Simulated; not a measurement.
The gradient vanishes at this geometry of F2H2Si2 (point group Cs).

```xyz
6

F     -1.8316     0.9615     0.7642
Si     1.3328    -0.2791     0.3949
F     -1.8055    -1.0322    -0.7334
Si    -0.8470     0.0138    -0.0331
H      1.5559     1.2136     0.3538
H      1.5803    -0.6517    -1.0473
```
Charge 0, spin multiplicity 1.

Question: A frequency calculation with PBE0/def2-TZVP, restricted as run follows. What does it show?

Answer: Minimum. Vibrational wavenumbers (cm⁻¹): 133, 134, 220, 294, 430, 477, 567, 901, 941, 947, 2105, 2123.
